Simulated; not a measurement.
At III, 83 electrons, occupied as [Hg] 6p1 7s2 (not the ground configuration). All-electron calculation, scalar-relativistic Kohn-Sham, PBE, spin-polarised, spherical densities, point nucleus; open shells are filled with parallel spins first (spin-orbit coupling, left out, can overturn this in heavy ions). Program: a radial shooting solver on a logarithmic mesh with Libxc functionals.

Radial electron density D(r) = 4 pi r^2 rho(r):

| r (bohr) | D(r) (e/bohr) | spin D(r) |
|---|---|---|
| 0.00334 | 65.63 | 0.0000513 |
| 0.0046 | 87.22 | 0.000197 |
| 0.006284 | 106.7 | 0.000579 |
| 0.008654 | 118.8 | 0.00154 |
| 0.01182 | 118.1 | 0.00361 |
| 0.01628 | 108.8 | 0.00758 |
| 0.02242 | 108.2 | 0.0132 |
| 0.03063 | 130.9 | 0.0171 |
| 0.04218 | 160.1 | 0.0125 |
| 0.05763 | 154.2 | -0.0000979 |
| 0.07936 | 128.8 | 0.00109 |
| 0.1084 | 143.2 | 0.0257 |
| 0.1493 | 147.3 | 0.0186 |
| 0.204 | 98.42 | 0.000806 |
| 0.2809 | 97.66 | 0.0537 |
| 0.3837 | 97.83 | 0.0164 |
| 0.5285 | 49.89 | 0.0436 |
| 0.722 | 30.72 | 0.145 |
| 0.9942 | 22.51 | -0.0206 |
| 1.358 | 10.74 | 0.199 |
| 1.871 | 3.890 | 0.633 |
| 2.555 | 1.248 | 0.457 |
| 3.519 | 0.8793 | 0.113 |
| 4.808 | 0.5124 | 0.00281 |
| 6.621 | 0.07769 | -0.00158 |
| 9.045 | 0.002509 | -0.0000881 |

D(r) has 4 maxima, at r = 0.00991, 0.0472, 0.131, 0.332 bohr, and minima at 0.0196, 0.0839, 0.237 bohr, inside which lie 1.87, 10.95, 30.15 electrons.

Timing: the calculation behind this needed 0.36 s of wall time on one thread (processor not recorded).
